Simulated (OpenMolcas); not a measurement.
**Rn²⁺: effect of the active space**

```
Program             : OpenMolcas
Method              : CASSCF or its RAS form
Basis               : ANO-R1
Scalar Hamiltonian  : X2C, finite nucleus
Spin-orbit coupling : RASSI with atomic mean-field integrals over the reference wave functions, term energies averaged over their components
```

A. 4 electrons in 3 orbitals (6p); 2S+1 = 3 even, 3 roots; 2S+1 = 1 even, 6 roots; cost about 5 core-seconds
B. 6 electrons in 4 orbitals (6s 6p); 2S+1 = 3 even, 3 roots; 2S+1 = 1 even, 6 roots; 2S+1 = 3 odd, 3 roots; 2S+1 = 1 odd, 3 roots; cost of the order of 17 core-seconds
C. 6 electrons in 8 orbitals (6s 6p 7s 7p); 2S+1 = 3 even, 3 roots; 2S+1 = 1 even, 6 roots kept (CI in the orbitals of an earlier block); 2S+1 = 3 odd, 1 root (0 in the spin-orbit step); cost about 24 core-seconds
D. 6 electrons in 9 orbitals (RAS2 6s 6p; RAS3 6d, at most 2 electrons); 2S+1 = 3 even, 3 roots; 2S+1 = 1 even, 6 roots kept (CI in the orbitals of an earlier block); 2S+1 = 3 odd, 3 roots; 2S+1 = 1 odd, 3 roots kept (CI in the orbitals of an earlier block); cost about 23 core-seconds

Energies in cm⁻¹ above 6s² 6p⁴ ³P₂.

```csv
Level,A,B,C,D
6s² 6p⁴ ³P₂,0.0,0.0,0.0,0.0
6s² 6p⁴ ³P₀ [52 %],12697,10907,10256,11675
6s² 6p⁴ ³P₁,28845,28851,28183,28828
6s² 6p⁴ ¹D₂,37065,37076,36560,36695
6s² 6p⁴ ¹S₀ [52 %],72991,70434,69484,71285
```

Among A to D the level of the table that moves most is 6s² 6p⁴ ¹S₀ [52 %], by 3500 cm-1 (lowest in C, highest in A).

Spin-orbit splittings of 6p shells tend to come out small when the coupling is added on scalar orbitals. With the s shell closed, the reference lacks s² → p² mixing (holds for A). Some high roots are left out of the spin-orbit mixing, which shifts the levels that they would mix with (holds for C). Terms from blocks run as CI alone lack orbitals of their own (holds for C; D). Active for correlation alone: 7p 7s; no level in the range computed is led by a configuration that fills them, so any true level of that kind is missing (holds for C). Active for correlation alone: 6d; no level in the range computed is led by a configuration that fills it, so any true level of that kind is missing (holds for D). Only configurations of the active space appear. Levels that lie high or do not pair safely by name in every column are left out.

A share in square brackets marks a mixed level and gives the weight of the term that names it, the lowest over the columns.

Hardware used for the timed runs behind this: one thread of Arm Neoverse V1 (where recorded). Some hosts were shared with other jobs.
